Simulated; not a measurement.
# Which is lower?

The two ends of one reaction step of CH₅FO₂Si, closed shell (PBE0-D4/def2-TZVP).

A:

```xyz
10
angstrom
Si -0.2036 0.0932 0.6762
F -1.7924 -0.8270 -2.0574
C 1.1621 0.1502 -0.5424
H 0.7708 -0.1445 -1.5168
O -1.6548 -0.2879 0.4043
O 0.3415 0.5149 2.1367
H 1.9659 -0.5255 -0.2412
H 1.5780 1.1590 -0.5960
H -1.8690 -0.6507 -1.1180
H -0.2988 0.5185 2.8545
```

B:

```
10
angstrom
Si -0.0273 0.3462 0.6626
F -0.7176 -1.2174 -1.8561
C 1.1993 0.3069 -0.5156
H 0.0904 -0.9028 -1.4294
O -1.6085 0.4754 0.3487
O 0.1930 0.0525 2.2332
H 2.2202 0.0876 -0.2287
H 1.0751 0.8779 -1.4298
H -1.8466 0.1660 -0.5358
H -0.5781 -0.1924 2.7510
```

Computed with an electronic-structure code (basis: def2-TZVPP); correlated methods freeze the cores. B3LYP uses VWN-RPA correlation.

Problem. Which structure is lower at CCSD(T), and by how much? (An estimate is asked for; the value comes from the calculation.)

Solution. The calculation gives: A, by 1.135 eV (electronic energy, against the other). By their contacts, A is a complex of CH₄O₂Si ([CH3][Si]([O])[OH]) + HF and B is a complex of CH₄O₂Si ([CH2][Si]([OH])[OH]) + HF.

All methods give the same order:

```tsv
method	E(B) − E(A) (eV)
SPW92	0.957
PBE-D4	1.073
BLYP-D4	1.143
r2SCAN-D4	1.084
B97M-V	1.090
PBE0-D4	1.062
B3LYP-D4	1.128
r2SCAN0-D4	1.068
BHLYP-D4	1.125
CAM-B3LYP-D4	1.138
wB97X-V	1.141
wB97M-V	1.085
B2PLYP	1.179
PBE-QIDH	1.120
RPA on PBE	1.161
HF	1.182
MP2	1.182
CCSD	1.138
CCSD(T)	1.135
```

No T1 diagnostic of these runs exceeds 0.014.

Labels in which every atom is bracketed show which atoms are joined, not bond orders.

For scale, one of the runs: CCSD(T)/def2-TZVPP, 236 basis functions, launched by `dft run in.yaml --threads 4 --pin off --events-out ev --progress --plain --max-ram 9574MiB`. The run took 2.6 min on 4 CPU threads of an Arm Neoverse V1 (shared host), with 4.5 GiB of host memory at its peak.
